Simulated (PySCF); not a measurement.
**Dipole response of At⁻ (astatine, charge -1)**

[Rn], closed-shell 1S. Calculation: PySCF 2.14, in aug-cc-pwCVTZ-DK3; the spin-free X2C one-electron Hamiltonian (Gaussian nucleus). Coupled (time-dependent) response in atomic units; α is the mean over directions.

```tsv
method	mean α (bohr³)	C₆ (like pair)	S(−4)
PBE	79.86	1323	1545
```

S(−4) is the Cauchy moment in α(ω) = α(0) + S(−4) ω² + …

α(iu) at PBE:

| u (hartree) | α(iu) (bohr³) |
| --- | --- |
| 0 | 79.86 |
| 0.0500 | 76.27 |
| 0.100 | 67.92 |
| 0.200 | 49.81 |
| 0.300 | 36.24 |
| 0.500 | 20.88 |
| 0.750 | 12.37 |
| 1.00 | 8.341 |
| 1.50 | 4.752 |
| 2.00 | 3.184 |
| 3.00 | 1.784 |
| 5.00 | 0.8105 |

For an ion, C₆ is the dispersion term alone; charge-induced terms of lower order in 1/R come first.

Spin-orbit coupling, which splits the p, d and f shells strongly at this Z, is absent. The outer electron is barely bound at this level, so radii and moments hang on the diffuse functions.
